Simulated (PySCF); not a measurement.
Cartesian coordinates (Å):
```xyz
10

C      1.3223    -0.2654    -0.1939
Si     0.6467     1.3697    -0.9692
C     -0.9218     0.9985     0.0961
Si    -0.4608    -0.8266     0.0353
H      2.0941    -0.8317    -0.7090
H      1.6933    -0.0104     0.8096
H     -1.8847     1.4087    -0.1974
H     -0.6996     1.3377     1.1183
H     -0.9907    -1.4866    -1.1843
H     -0.7988    -1.6939     1.1944
```
Charge 0, spin multiplicity 1.

What is the computed LUMO, HOMO–LUMO gap and total energy (B3LYP-D3(BJ)/def2-TZVP in PySCF)?


```
Quantity             Result
-------------  ------------
LUMO               -2.52 eV
HOMO–LUMO gap       3.28 eV
total energy   -658.8623 Ha
```
